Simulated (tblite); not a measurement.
C2H7O3Si (doublet state).
Atom-mapped SMILES: `[OH:1][C:2]([OH:3])[CH2:4][O:5][SiH3:6]` (hydrogens: H7 on O1; H8 on O3; H9, H10 on C4; H11, H12, H13 on Si6)

Computed with GFN2-xTB (tblite), gas phase: L-BFGS steps from a force-field or distance-geometry start until the largest atomic force falls under 0.01 eV/Å.

Step 4: E = -591.9647 eV
```
atom  x, y, z in Å  |  force x, y, z in eV/Å
O1     -1.9254   -0.1785    1.1123   -0.018   0.006  -0.013
C2     -1.6247    0.1885   -0.1791    0.135  -0.034   0.057
O3     -2.6395    0.5592   -1.0218   -0.052  -0.016   0.069
C4     -0.2263    0.1850   -0.6771   -0.032   0.057  -0.117
O5      0.6542   -0.2243    0.3342   -0.070  -0.038   0.142
Si6     2.2611   -0.3217    0.0601    0.076   0.052  -0.162
H7     -1.0723   -0.3938    1.5154   -0.045  -0.012   0.044
H8     -3.4725    0.5106   -0.5349    0.126  -0.028   0.038
H9     -0.1272   -0.4883   -1.5484   -0.006   0.037  -0.035
H10     0.0562    1.1946   -1.0304    0.006  -0.030  -0.044
H11     2.4778   -1.2653   -1.0305    0.059  -0.070  -0.123
H12     2.9038   -0.7703    1.2768   -0.265  -0.041   0.217
H13     2.7305    1.0047   -0.3231    0.087   0.116  -0.073
```

Step 5: E = -591.9722 eV
```
atom  x, y, z in Å  |  force x, y, z in eV/Å
O1     -1.9311   -0.1790    1.1159    0.060   0.012  -0.060
C2     -1.6226    0.1865   -0.1737    0.109   0.001  -0.033
O3     -2.6360    0.5573   -1.0171   -0.040   0.005  -0.003
C4     -0.2265    0.1867   -0.6796    0.026  -0.057   0.075
O5      0.6585   -0.2243    0.3321   -0.087  -0.006   0.056
Si6     2.2663   -0.3196    0.0530   -0.036   0.016  -0.020
H7     -1.0758   -0.3926    1.5124   -0.017  -0.040   0.126
H8     -3.4674    0.5087   -0.5308    0.057  -0.029   0.068
H9     -0.1246   -0.4837   -1.5498   -0.036  -0.030  -0.073
H10     0.0592    1.1902   -1.0342   -0.003   0.095  -0.047
H11     2.4788   -1.2647   -1.0320    0.083  -0.109  -0.177
H12     2.8850   -0.7702    1.2824   -0.238  -0.032   0.182
H13     2.7319    1.0053   -0.3252    0.121   0.174  -0.095
```

Step 6: E = -591.9801 eV
```
atom  x, y, z in Å  |  force x, y, z in eV/Å
O1     -1.9357   -0.1793    1.1185    0.124   0.015  -0.089
C2     -1.6190    0.1845   -0.1690    0.048   0.034  -0.107
O3     -2.6322    0.5552   -1.0121   -0.020   0.022  -0.065
C4     -0.2260    0.1876   -0.6811    0.089  -0.122   0.188
O5      0.6617   -0.2245    0.3312   -0.060   0.025  -0.047
Si6     2.2709   -0.3171    0.0452   -0.111  -0.020   0.103
H7     -1.0800   -0.3922    1.5119    0.011  -0.063   0.192
H8     -3.4614    0.5060   -0.5249   -0.006  -0.029   0.092
H9     -0.1226   -0.4794   -1.5526   -0.056  -0.079  -0.077
H10     0.0622    1.1873   -1.0389   -0.017   0.163  -0.026
H11     2.4814   -1.2662   -1.0370    0.092  -0.095  -0.169
H12     2.8603   -0.7707    1.2918   -0.220  -0.007   0.101
H13     2.7358    1.0092   -0.3293    0.124   0.157  -0.095
```

**Question.** Estimate the geometry and energy of step 7. (The exact step hangs on the optimiser's Hessian estimate; all steps are aligned on step 6, rigid shifts and turns removed.)

**Answer.** E = -591.9900 eV, largest force 0.259 eV/Å
```
atom  x, y, z in Å  |  force x, y, z in eV/Å
O1     -1.9392   -0.1795    1.1203    0.176   0.012  -0.095
C2     -1.6132    0.1825   -0.1648   -0.020   0.064  -0.166
O3     -2.6275    0.5529   -1.0065   -0.011   0.035  -0.113
C4     -0.2237    0.1874   -0.6815    0.126  -0.122   0.190
O5      0.6651   -0.2246    0.3299   -0.001   0.049  -0.150
Si6     2.2754   -0.3140    0.0362   -0.136  -0.050   0.189
H7     -1.0854   -0.3930    1.5152    0.037  -0.079   0.236
H8     -3.4529    0.5018   -0.5150   -0.057  -0.026   0.101
H9     -0.1211   -0.4749   -1.5577   -0.067  -0.111  -0.040
H10     0.0656    1.1858   -1.0456   -0.037   0.166   0.023
H11     2.4870   -1.2698   -1.0470    0.086  -0.017  -0.086
H12     2.8220   -0.7714    1.3067   -0.190   0.031  -0.022
H13     2.7436    1.0174   -0.3367    0.094   0.049  -0.066
```

The energy changes by -0.0099 eV. The first-order estimate −F·Δx gives -0.0140 eV and the mean of the old and new forces, exact on a quadratic surface, -0.0099 eV. The step makes an angle of 63° with the force vector and moves no atom by more than 0.041 Å.

What follows is the cost of the whole relaxation. The run took 0.43 s wall on Arm Neoverse N1, one thread, no GPU, shared host with 64 logical CPUs at a one-minute load of 32.
